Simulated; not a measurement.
The gradient vanishes at this geometry of [AlBr2]+ (point group D∞h).

```xyz
3

Al    -0.0008    -0.0003    -0.0003
Br    -0.1660     1.6976    -1.3233
Br     0.1667    -1.6973     1.3235
```
Charge +1, spin multiplicity 1.

**Question.** A frequency calculation with B3LYP (VWN5)/def2-TZVP, unrestricted follows. What does it show?

**Answer.** Minimum. Harmonic wavenumbers (cm⁻¹): 113, 113, 251, 657. No other multiplicity that converged ends lower. At this point <S²> = 0.00.
